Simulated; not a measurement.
All-electron atom: Bi3+ in [Xe] 4f14 5d9 6s2 7s1 (not the ground configuration).

Calculated with a radial shooting solver on a logarithmic mesh with Libxc functionals: Dirac Kohn-Sham, LDA (Slater exchange, Perdew-Wang correlation), spin-unpolarised, spherical densities, finite nucleus; open shells fill j = l - 1/2 first; Fermi nuclear charge, rms radius 5.5211 fm.

Energy parts (Ry):
| part | energy |
|---|---|
| total | -43120.1995 |
| kinetic | 50351.8374 |
| electron-nucleus | -109065.3336 |
| Hartree | 16364.3495 |
| exchange-correlation | -771.0527 |

Orbitals (lengths in bohr, moments of r in powers of bohr):
orbital  occ.  eigenvalue (Ry)      <r>  small-component weight
1s1/2       2        -6645.783  0.01581                1.00e-01
2s1/2       2        -1195.594  0.06583                2.32e-02
2p1/2       2        -1149.758  0.05390                2.33e-02
2p3/2       4        -979.4645  0.06294                2.05e-02
3s1/2       2        -290.7239   0.1712                7.82e-03
3p1/2       2        -269.8226   0.1616                7.78e-03
3p3/2       4        -231.7014   0.1781                6.94e-03
3d3/2       4        -197.0980   0.1545                6.83e-03
3d5/2       6        -189.0077   0.1595                6.61e-03
4s1/2       2        -68.86698   0.3772                2.72e-03
4p1/2       2        -59.75436   0.3778                2.62e-03
4p3/2       4        -50.33915   0.4127                2.29e-03
4d3/2       4        -35.42756   0.4162                2.09e-03
4d5/2       6        -33.66933   0.4273                2.01e-03
4f5/2       6        -14.29267   0.4377                1.65e-03
4f7/2       8        -13.88831   0.4439                1.62e-03
5s1/2       2        -14.38581   0.8287                7.55e-04
5p1/2       2        -11.19675   0.8802                6.69e-04
5p3/2       4         -9.34386   0.9675                5.66e-04
5d3/2       4         -4.83195    1.171                3.86e-04
5d5/2       5         -4.59457    1.208                3.65e-04
6s1/2       2         -3.38870    1.938                1.56e-04
7s1/2       1         -1.36143    4.049                4.51e-05

The highest occupied level is 7s1/2 at -18.523 eV. The density falls to 0.001 e/bohr^3 at r = 4.73 bohr.

Timing: the calculation behind this took 0.19 s on one thread (processor not recorded).
